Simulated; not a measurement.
Reactions of C3H10Ge (`C[CH2][GeH2][CH3]`).

Isolated molecules relaxed with PBE0-D4/def2-TZVP; ΔE leaves out vibrations. CCSD(T)/CBS is the MP2 limit (def2-TZVPP, def2-QZVPP) plus CCSD(T) − MP2 in def2-TZVPP, frozen cores. This one scheme is used for every species. DFT in def2-TZVPP. For Ga, Ge outer-core shells are correlated without core-valence functions, which leaves a few kJ/mol of doubt a bond. Scalar relativity is left out up to krypton. Each species was taken in one conformer, which may not be the lowest.

```tsv
reaction	r2SCAN-D4 (kJ/mol)	PBE-D4 (kJ/mol)	B2PLYP (kJ/mol)	PBE0-D4 (kJ/mol)	CCSD(T)/CBS(def2) (kJ/mol)
`C[CH2][GeH2][CH3]` → CH₄ + `C[CH2][GeH]`	156	140	137	152	148
`C[CH2][GeH2][CH3]` → `[CH3][GeH3]` + ethylene	134	134	117	143	129
`C[CH2][GeH2][CH3]` + `N[SiH2][GaH2]` → `C[SiH](N)[GaH2]` + `[CH3][GeH2][CH3]`	-56	-53	-53	-53	-52
`C[CH2][GeH2][CH3]` + `FCSS` → `CSSCF` + `[CH3][GeH2][CH3]`	-19	-18	-17	-16	-14
`C[CH2][GeH2][CH3]` + `C[SiH2]O` → `C[SiH2][O][GeH2][CH3]` + ethane	-67	-59	-70	-62	-64
`C[CH2][GeH2][CH3]` + `C=N` → `C=[N][GeH2][CH3]` + ethane	-27	-24	-29	-23	-21
`C[CH2][GeH2][CH3]` + `[SiH3][GeH2][SH]` → `C[SiH2][GeH2][SH]` + `C[CH2][GeH3]`	-17	-17	-13	-17	-13
`C[CH2][GeH2][CH3]` + HCl → `C[CH2][GeH2][Cl]` + CH₄	-106	-101	-105	-103	-99
`C[CH2][GeH2][CH3]` + H₂ → `C[CH2][GeH3]` + CH₄	-40	-38	-44	-41	-37
`C[CH2][GeH2][CH3]` + CH₃SH → `[CH3][GeH2][CH2]S` + ethane	-7	-8	-7	-7	-7
```

Largest T1 diagnostic: 0.012, for `N[SiH2][GaH2]`.

Wall-clock times of runs on species here (2 to 15 atoms): PBE-D4/def2-TZVPP single point (23 runs), 0.1 to 8 s each on 2 to 4 threads, plus one NVIDIA H100 GPU for one of the runs; PBE0-D4/def2-TZVP vibrational analysis (18 runs), 0.15 s to 4.2 min each on 2 to 4 threads. They ran on various AMD EPYC, Arm Neoverse and Intel Xeon processors (where recorded). Some hosts and some GPUs were shared, and the program was a development build.
